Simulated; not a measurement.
Values are calculated unless marked as measured or tabulated.
All-electron atom: Pa IV in [Rn] 5f1.5 6f0.5 (fractional occupations, a model configuration). Code: a radial shooting solver on a logarithmic mesh with Libxc functionals. Model: scalar-relativistic Kohn-Sham, exchange-only r2SCAN, spin-polarised, spherical densities, finite nucleus; open shells are filled with parallel spins first (spin-orbit coupling, left out, can overturn this in heavy ions); meta-GGA in the generalised Kohn-Sham scheme; Fermi nuclear charge, rms radius 5.6995 fm. Some entries of the table are withheld. Estimate them.

orbital  occ.  eigenvalue (eV)  r(max) (bohr)
1s down     1        -113044.9       0.008288
1s up       1        -113044.9       0.008288
2s down     1        -21107.08        0.04911
2s up       1        -21107.08        0.04911
2p down     3        -17612.20        0.04184
2p up       3        -17612.19        0.04184
3s up       1        -5343.240         0.1388
3s down     1        -5343.051         0.1388
3p up       3        -4366.421         0.1413
3p down     3        -4366.226         0.1413
3d up       5        -3500.115         0.1156
3d down     5        -3499.971         0.1156
4s up       1        -1379.799         0.3096
4s down     1        -1379.701         0.3096
4p up       3        -1059.166         0.3301
4p down     3        -1059.096         0.3301
4d up       5        -728.9822         0.3335
4d down     5        -728.8995         0.3335
4f up       7        -377.8022         0.2915
4f down     7        -377.6354         0.2915
5s up       1        -325.1980         0.6479
5s down     1        -324.5799         0.6474
5p up       3        -227.1880         0.7183
5p down     3        -226.2899         0.7175
5d up       5        -121.0336         0.8142
5d down     5        -119.8123         0.8129
6s up       1         -71.9655          1.386
6s down     1         -70.6918          1.389
6p up       3         -47.4600          1.632
6p down     3         -46.4556          1.637
5f up     1.5         -26.6455          1.095
5f down     0         -25.1628          1.092
6d up       0         -22.9465          2.172
6d down     0         -21.7047          2.161
7s up       0         -21.6498            (1)
7s down     0         -19.7771            (2)
7p up       0         -16.3452          3.921
6f up     0.5          -9.6892          4.778

Answer. 
(1) 7s up r(max) (bohr): 3.189
(2) 7s down r(max) (bohr): 3.074

The run behind this needed 5.5 s of wall time on one thread (processor not recorded).
